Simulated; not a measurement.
Values are calculated unless marked as measured or tabulated.
All-electron atom: Sr25+ in [Ne] 3s2 3p1. Level of theory: scalar-relativistic Kohn-Sham, PBE, spin-unpolarised, spherical densities, finite nucleus; Fermi nuclear charge, rms radius 4.224 fm (a radial shooting solver on a logarithmic mesh with Libxc functionals).

Normalised radial functions P(r) = r R(r), r in bohr:

| r | 2s |
|---|---|
| 0.004413 | 0.6077 |
| 0.006127 | 0.7764 |
| 0.008573 | 0.9678 |
| 0.0119 | 1.1481 |
| 0.01652 | 1.2733 |
| 0.02293 | 1.2644 |
| 0.03209 | 1.0059 |
| 0.04455 | 0.4115 |
| 0.06185 | -0.5266 |
| 0.08585 | -1.6129 |
| 0.1201 | -2.4293 |
| 0.1668 | -2.4766 |
| 0.2315 | -1.7491 |
| 0.3214 | -0.7961 |
| 0.4497 | -0.1966 |
| 0.6243 | -0.0229 |
| 0.8667 | -0.0009 |
| 1.203 | 0.0000 |

2s: eigenvalue -3296.4 eV, 1 radial node at r = 0.0521 bohr, <r> = 0.170 bohr, 90 % of the charge inside 0.262 bohr.

Run time: the run behind this took 0.05 s of wall time on one thread (processor not recorded).
